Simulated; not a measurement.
All-electron atom: the lutetium ion Lu+ in [Xe] 4f(5/2: 6, 7/2: 7) 5d(3/2: 1, 5/2: 0) 6s2 (not the ground configuration).

Calculated with a radial shooting solver on a logarithmic mesh with Libxc functionals: Dirac Kohn-Sham, PBE, spin-unpolarised, spherical densities, finite nucleus; Fermi nuclear charge, rms radius 5.37 fm.

Energy parts (hartree):
part                       energy
total                 -14578.5959
kinetic                16245.9586
electron-nucleus      -36209.1682
Hartree                 5685.9965
exchange-correlation    -301.3829

Orbitals (lengths in bohr, moments of r in powers of bohr; <r^-3> diverges for s and p1/2):
[
 {"orbital": "1s1/2", "occ.": "2", "eigenvalue (hartree)": "-2321.089", "<1/r>": "82.18", "<r^-3>": "-", "<r^2>": "0.0005123"},
 {"orbital": "2s1/2", "occ.": "2", "eigenvalue (hartree)": "-395.4026", "<1/r>": "19.88", "<r^-3>": "-", "<r^2>": "0.007862"},
 {"orbital": "2p1/2", "occ.": "2", "eigenvalue (hartree)": "-377.4781", "<1/r>": "19.86", "<r^-3>": "-", "<r^2>": "0.005642"},
 {"orbital": "2p3/2", "occ.": "4", "eigenvalue (hartree)": "-336.4144", "<1/r>": "16.96", "<r^-3>": "14140", "<r^2>": "0.006851"},
 {"orbital": "3s1/2", "occ.": "2", "eigenvalue (hartree)": "-90.12351", "<1/r>": "7.291", "<r^-3>": "-", "<r^2>": "0.05160"},
 {"orbital": "3p1/2", "occ.": "2", "eigenvalue (hartree)": "-82.18137", "<1/r>": "7.207", "<r^-3>": "-", "<r^2>": "0.04753"},
 {"orbital": "3p3/2", "occ.": "4", "eigenvalue (hartree)": "-73.42390", "<1/r>": "6.462", "<r^-3>": "3143", "<r^2>": "0.05424"},
 {"orbital": "3d3/2", "occ.": "4", "eigenvalue (hartree)": "-59.92196", "<1/r>": "6.352", "<r^-3>": "539.5", "<r^2>": "0.04237"},
 {"orbital": "3d5/2", "occ.": "6", "eigenvalue (hartree)": "-58.01033", "<1/r>": "6.173", "<r^-3>": "465.3", "<r^2>": "0.04422"},
 {"orbital": "4s1/2", "occ.": "2", "eigenvalue (hartree)": "-18.45674", "<1/r>": "3.057", "<r^-3>": "-", "<r^2>": "0.2576"},
 {"orbital": "4p1/2", "occ.": "2", "eigenvalue (hartree)": "-15.21905", "<1/r>": "2.947", "<r^-3>": "-", "<r^2>": "0.2673"},
 {"orbital": "4p3/2", "occ.": "4", "eigenvalue (hartree)": "-13.21990", "<1/r>": "2.688", "<r^-3>": "717.9", "<r^2>": "0.3040"},
 {"orbital": "4d3/2", "occ.": "4", "eigenvalue (hartree)": "-7.89015", "<1/r>": "2.469", "<r^-3>": "106.7", "<r^2>": "0.3374"},
 {"orbital": "4d5/2", "occ.": "6", "eigenvalue (hartree)": "-7.52393", "<1/r>": "2.406", "<r^-3>": "90.25", "<r^2>": "0.3516"},
 {"orbital": "5s1/2", "occ.": "2", "eigenvalue (hartree)": "-2.72502", "<1/r>": "1.163", "<r^-3>": "-", "<r^2>": "1.496"},
 {"orbital": "5p1/2", "occ.": "2", "eigenvalue (hartree)": "-1.80607", "<1/r>": "1.034", "<r^-3>": "-", "<r^2>": "1.865"},
 {"orbital": "5p3/2", "occ.": "4", "eigenvalue (hartree)": "-1.53435", "<1/r>": "0.9435", "<r^-3>": "95.70", "<r^2>": "2.181"},
 {"orbital": "4f5/2", "occ.": "6", "eigenvalue (hartree)": "-0.98308", "<1/r>": "1.892", "<r^-3>": "14.97", "<r^2>": "0.6018"},
 {"orbital": "4f7/2", "occ.": "7", "eigenvalue (hartree)": "-0.92422", "<1/r>": "1.864", "<r^-3>": "14.28", "<r^2>": "0.6253"},
 {"orbital": "6s1/2", "occ.": "2", "eigenvalue (hartree)": "-0.42873", "<1/r>": "0.4003", "<r^-3>": "-", "<r^2>": "11.21"},
 {"orbital": "5d3/2", "occ.": "1", "eigenvalue (hartree)": "-0.40567", "<1/r>": "0.6086", "<r^-3>": "6.058", "<r^2>": "5.480"},
 {"orbital": "5d5/2", "occ.": "0", "eigenvalue (hartree)": "-0.38564", "<1/r>": "0.5882", "<r^-3>": "4.952", "<r^2>": "5.848"}
]

The highest occupied level is 5d3/2 at -11.039 eV. Summed over all electrons, <r^2> = 57.96 bohr^2, which gives a Langevin (diamagnetic) susceptibility term of -45.9 x 10^-6 cm^3/mol. The density falls to 0.001 e/bohr^3 at r = 4.61 bohr.

The calculation behind this took 0.26 s of wall time on one thread (processor not recorded).
